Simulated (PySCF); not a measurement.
CClGeN, SMILES `[Ge]([C]#N)[Cl]` (lower singlet), neutral singlet in the gas phase. This singlet lies 2.06 eV below the relaxed triplet at the level frozen-core CCSD(T)/cc-pVTZ // B3LYP-D3(BJ)/def2-TZVP (unnamed code).

Cartesian coordinates (Å):
SMILES: [C]([Ge][Cl])#N
```xyz
4

N     -1.9360    -0.4185     0.0955
C     -0.8961     0.0330    -0.1317
Ge     0.7798     1.0673    -0.4891
Cl     2.0522    -0.6818    -0.8357
```
Charge 0, multiplicity 1.

All levels are single points at this geometry (B3LYP-D3(BJ)/def2-TZVP); Pople sets use spherical d functions. Orbital energies aren't observables, and empty levels follow the basis.

HF/3-21G in PySCF gives gap (eV) = 9.99.

Question: Estimate the gap (eV) from each of these levels: B3LYP-D3(BJ)/def2-TZVP in PySCF; B3LYP/6-311+G** (LANL2DZ on Ge) in PySCF; BP86/6-31G* in PySCF; SVWN5/6-31G* in PySCF; HF/STO-3G in PySCF.

Answer: 
```csv
level,gap (eV)
B3LYP-D3(BJ)/def2-TZVP in PySCF,4.22
B3LYP/6-311+G** (LANL2DZ on Ge) in PySCF,4.09
BP86/6-31G* in PySCF,2.63
SVWN5/6-31G* in PySCF,2.54
HF/STO-3G in PySCF,10.91
```
